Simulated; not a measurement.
The curium ion Cm16+, configuration [Hg]. Method: scalar-relativistic Kohn-Sham, PBEsol, spin-polarised, spherical densities, finite nucleus; Fermi nuclear charge, rms radius 5.8153 fm; computed with a radial shooting solver on a logarithmic mesh with Libxc functionals.

Unscreened Slater integrals over Kohn-Sham orbitals (cm^-1). They are taken over the spin-up orbitals.

\begin{tabular}{lr}
integral & value \\ \hline
F0(6s,6s) & 172280 \\
F0(6s,5d) & 197920 \\
G2(6s,5d) & 34862 \\
F0(6s,5p) & 203110 \\
G1(6s,5p) & 21084 \\
F0(6s,5s) & 207420 \\
G0(6s,5s) & 13114 \\
F0(5d,5d) & 258730 \\
F2(5d,5d) & 137940 \\
F4(5d,5d) & 94854 \\
F0(5d,5p) & 273040 \\
F2(5d,5p) & 144230 \\
G1(5d,5p) & 180870 \\
G3(5d,5p) & 114840 \\
F0(5d,5s) & 284580 \\
G2(5d,5s) & 128150 \\
F0(5p,5p) & 290950 \\
F2(5p,5p) & 157140 \\
F0(5p,5s) & 305930 \\
G1(5p,5s) & 201930 \\
F0(5s,5s) & 324730 \\
\end{tabular}

Timing: the calculation behind this took 0.31 s on one thread (processor not recorded).
